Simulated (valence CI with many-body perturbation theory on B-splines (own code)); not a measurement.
**Og36+: E2, M1 decay**

Computed by configuration interaction combined with many-body perturbation theory (CI+MBPT): four valence electrons over a frozen Dirac-Fock core [Xe] 4f14 5d10, radial functions for each j: 8 s, 8 p, 9 d, 9 f, 6 g, 3 h, 2 i, with the one-electron correlation potential Σ1 (screened to all orders), the two-electron term Σ2, the three-electron term Σ3, Breit, model QED; selected single and double excitations, second order for the rest (own B-spline code, finite nucleus).

No measured spectrum was set against this ion. As an estimate, large intervals hold to a few tenths of a per cent, small ones and those within an open d or f shell to about a per cent. Core correlation moves these levels by up to 15000 cm⁻¹, and in measured spectra 5 to 20 % of such shifts remained as error; rates that hang on mixing are uncertain with them. The start configuration was taken from a lighter ion of the sequence.

Lines 51 to 100 of 120 in falling wavelength, among levels below 284990 cm⁻¹, chosen from the decays that carry over 1 % of a level's rate. Wavelengths and rates use the calculated energies. Electric multipoles are in the length gauge, E1 and E2 with the static RPA response of the core. Weak lines are less certain than strong ones. Lines between different terms over intervals too small for the method are left out, as are lines whose strength nearly cancels.

Levels are named by their leading jj configuration (3d3/2^4 stands for four electrons in 3d with j = 3/2), which in mixed levels can hold well under half, so a name can repeat and another be missing. Letters in brackets count levels of one name in rising energy.

```tsv
λ vac (nm)	Upper	Lower	Type	A (s⁻¹)	Branch %
116.5	(5f5/2^2 5f7/2^2) J=3 [b]	(5f5/2^3 5f7/2) J=4 [b]	M1	3.26e+03	22.6
114.2	(5f5/2^2 5f7/2^2) J=3 [a]	(5f5/2^3 5f7/2) J=2 [b]	M1	1.73e+03	5.5
112.8	(5f5/2^3 5f7/2) J=3 [a]	(5f5/2^4) J=2	M1	6.41e+02	9.0
112.8	(5f5/2^2 5f7/2^2) J=8 [a]	(5f5/2^3 5f7/2) J=8	M1	1.31e+04	67.3
112.4	(5f5/2^2 5f7/2^2) J=4 [b]	(5f5/2^3 5f7/2) J=5 [b]	M1	1.38e+03	6.2
111.7	(5f5/2^3 5f7/2) J=2 [a]	(5f5/2^4) J=2	M1	9.70e+03	99.8
111.6	(5f5/2^2 5f7/2^2) J=7 [a]	(5f5/2^3 5f7/2) J=6 [a]	M1	1.35e+04	61.8
109.2	(5f5/2^2 5f7/2^2) J=8 [a]	(5f5/2^3 5f7/2) J=7	M1	6.33e+03	32.6
108.4	(5f5/2^3 5f7/2) J=3 [b]	(5f5/2^4) J=2	M1	2.16e+04	95.4
108.4	(5f5/2^2 5f7/2^2) J=1	(5f5/2^3 5f7/2) J=2 [b]	M1	1.09e+04	48.0
108.4	(5f5/2^3 5f7/2) J=5 [c]	(5f5/2^3 5f7/2) J=5 [a]	M1	1.98e+02	11.0
107.5	(5f5/2^2 5f7/2^2) J=2 [a]	(5f5/2^3 5f7/2) J=3 [b]	M1	7.92e+03	22.7
107.2	(5f5/2^2 5f7/2^2) J=4 [a]	(5f5/2^3 5f7/2) J=3 [a]	M1	9.67e+03	22.8
106.9	(5f5/2^2 5f7/2^2) J=2 [b]	(5f5/2^3 5f7/2) J=2 [b]	M1	1.66e+04	59.4
106.5	(5f5/2^2 5f7/2^2) J=5 [b]	(5f5/2^3 5f7/2) J=5 [b]	M1	7.99e+03	51.2
105.3	(5f5/2^2 5f7/2^2) J=6 [b]	(5f5/2^3 5f7/2) J=5 [b]	M1	5.56e+03	43.5
105.2	(5f5/2^2 5f7/2^2) J=3 [a]	(5f5/2^3 5f7/2) J=3 [b]	M1	1.11e+03	3.5
103.9	(5f5/2^2 5f7/2^2) J=4 [c]	(5f5/2^3 5f7/2) J=5 [b]	M1	6.09e+02	2.1
103.5	(5f5/2^2 5f7/2^2) J=2 [a]	(5f5/2^3 5f7/2) J=3 [a]	M1	5.42e+03	15.5
102.3	(5f5/2^2 5f7/2^2) J=3 [a]	(5f5/2^3 5f7/2) J=2 [a]	M1	1.81e+04	57.1
102.3	(5f5/2^2 5f7/2^2) J=5 [a]	(5f5/2^3 5f7/2) J=6 [a]	M1	9.78e+02	3.1
101.4	(5f5/2^2 5f7/2^2) J=3 [a]	(5f5/2^3 5f7/2) J=3 [a]	M1	9.34e+03	29.5
101.3	(5f5/2^3 5f7/2) J=4 [a]	(5f5/2^4) J=4	M1	1.74e+04	99.8
100.5	(5f5/2^2 5f7/2^2) J=6 [a]	(5f5/2^3 5f7/2) J=5 [a]	M1	3.83e+04	91.7
100.3	(5f5/2^3 5f7/2) J=2 [b]	(5f5/2^4) J=2	M1	3.53e+03	99.0
99.05	(5f5/2^2 5f7/2^2) J=2 [b]	(5f5/2^3 5f7/2) J=3 [b]	M1	2.61e+03	9.4
97.03	(5f5/2^2 5f7/2^2) J=2 [c]	(5f5/2^3 5f7/2) J=2 [b]	M1	2.50e+03	8.0
96.47	(5f5/2^2 5f7/2^2) J=2 [b]	(5f5/2^3 5f7/2) J=2 [a]	M1	8.53e+03	30.6
95.81	(5f5/2^2 5f7/2^2) J=2 [a]	(5f5/2^3 5f7/2) J=1 [a]	M1	2.13e+04	61.0
95.81	(5f5/2^2 5f7/2^2) J=9	(5f5/2^3 5f7/2) J=8	M1	1.47e+04	99.8
94.86	(5f5/2^2 5f7/2^2) J=4 [a]	(5f5/2^3 5f7/2) J=4 [a]	M1	2.43e+04	57.3
94.58	(5f5/2^2 5f7/2^2) J=4 [b]	(5f5/2^3 5f7/2) J=3 [b]	M1	1.06e+04	47.2
93.38	(5f5/2^2 5f7/2^2) J=5 [a]	(5f5/2^3 5f7/2) J=4 [a]	M1	1.99e+04	63.2
92.93	(5f5/2^2 5f7/2^2) J=3 [b]	(5f5/2^3 5f7/2) J=2 [b]	M1	2.91e+03	20.2
92.49	(5f5/2^3 5f7/2) J=6 [a]	(5f5/2^4) J=4	E2	2.73e+00	1.2
91.47	(5f5/2^2 5f7/2^2) J=4 [b]	(5f5/2^3 5f7/2) J=3 [a]	M1	4.52e+03	20.2
91.35	(5f5/2^2 5f7/2^2) J=8 [b]	(5f5/2^3 5f7/2) J=7	M1	7.22e+03	97.5
90.50	(5f5/2^2 5f7/2^2) J=2 [c]	(5f5/2^3 5f7/2) J=3 [b]	M1	5.44e+03	17.4
90.26	(5f5/2^2 5f7/2^2) J=3 [a]	(5f5/2^3 5f7/2) J=4 [a]	M1	1.23e+03	3.9
90.14	(5f5/2^3 5f7/2) J=3 [a]	(5f5/2^4) J=4	M1	6.41e+03	90.4
90.07	(5f5/2^2 5f7/2^2) J=1	(5f5/2^3 5f7/2) J=1 [a]	M1	1.17e+04	51.4
88.44	(5f5/2^2 5f7/2^2) J=4 [c]	(5f5/2^3 5f7/2) J=3 [b]	M1	2.12e+04	72.4
88.34	(5f5/2^2 5f7/2^2) J=2 [c]	(5f5/2^3 5f7/2) J=2 [a]	M1	9.32e+03	29.8
87.65	(5f5/2^2 5f7/2^2) J=2 [c]	(5f5/2^3 5f7/2) J=3 [a]	M1	1.02e+04	32.6
87.64	(5f5/2^2 5f7/2^2) J=6 [b]	(5f5/2^3 5f7/2) J=7	M1	4.03e+02	3.2
87.32	(5f5/2^3 5f7/2) J=3 [b]	(5f5/2^4) J=4	M1	1.02e+03	4.5
86.92	(5f5/2^2 5f7/2^2) J=3 [b]	(5f5/2^3 5f7/2) J=3 [b]	M1	2.57e+03	17.8
85.72	(5f5/2^2 5f7/2^2) J=4 [c]	(5f5/2^3 5f7/2) J=3 [a]	M1	2.35e+03	8.0
85.43	(5f5/2^2 5f7/2^2) J=5 [b]	(5f5/2^3 5f7/2) J=6 [a]	M1	5.67e+03	36.4
84.93	(5f5/2^2 5f7/2^2) J=3 [b]	(5f5/2^3 5f7/2) J=2 [a]	M1	3.04e+03	21.1
```

Timing: the calculation behind this needed 7 min of wall time on one thread of Arm Neoverse V1. The host was shared, so the time is rough.
